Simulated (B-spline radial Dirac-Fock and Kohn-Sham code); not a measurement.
Two-hole binding energies of Ds⁹³⁺

System: Ds⁹³⁺, [Ne] 3s2 3p5 (predicted ground configuration).

The run's input, task.json:

```json
{"items": [{
  "Z": 110,
  "q": 93,
  "cfg": [[1, 0, 2], [2, 0, 2], [2, 1, 6], [3, 0, 2], [3, 1, 5]],
  "A": 282,
  "rrms": 6.0522,
  "do": ["binding", "quiet", "double"]
}]}
```

Launch: `python xray_run.py task.json out`

The computed values come from a radial finite-basis atomic code: ΔSCF Dirac-Fock with Breit, self-energy and vacuum polarisation, finite nucleus, configuration average. U is the two-hole binding energy less the two single-hole energies, the effective repulsion of the holes after relaxation. Each two-hole energy is an average over J within one jj subconfiguration.

```
       holes  E(a) (eV)  E(b) (eV)  E(ab) (eV)  U (eV)
        1s⁻²   191399.7   191399.7    385927.8  3128.5
1s⁻¹ 2p1/2⁻¹   191399.7    45204.0    237727.0  1123.3
        2s⁻²    46180.4    46180.4           ?       ?
2s⁻¹ 2p1/2⁻¹    46180.4    45204.0     91981.6   597.2
     2p1/2⁻²    45204.0    45204.0     91200.0   792.0
2p1/2⁻¹ 3s⁻¹    45204.0    18113.5     63628.2   310.7
```

Q: Give the missing two-hole energy and U.

A: E(ab) = 92959.8 eV and U = 599.0 eV.
